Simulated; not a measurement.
Someone proposes this structure and relaxes it. SiH3Cl, start shape: square pyramidal with the centre at the apex.

```xyz
5

Si    -0.1329     0.0000     0.5577
Cl     1.8604     0.0000    -0.3718
H     -0.1329     1.3289    -0.0620
H     -1.4618     0.0000    -0.0620
H     -0.1329    -1.3289    -0.0620
```
Charge 0, spin multiplicity 1.

Method: PBE-D3(BJ)/def2-TZVP, restricted as run.

After 11 energy evaluations the energy has fallen by 106.7 kcal/mol and the intended bonds are there, in a shape that is tetrahedral. The end point (C3v): minimum.

Final distances Si1–Cl2 2.068 Å, Si1–H3 1.490 Å, Si1–H4 1.490 Å, Si1–H5 1.490 Å; angles at Si1 109, 109, 109, 110, 110, 110°.

Bonds are judged by distance (1.2 times the sum of covalent radii, 1.32 for bridging hydrogen, 1.5 where pieces are held stiffly; atoms across a flat four-ring of two O, N, S or halogen bridges, and doubly bridged s-block atoms, are not joined).
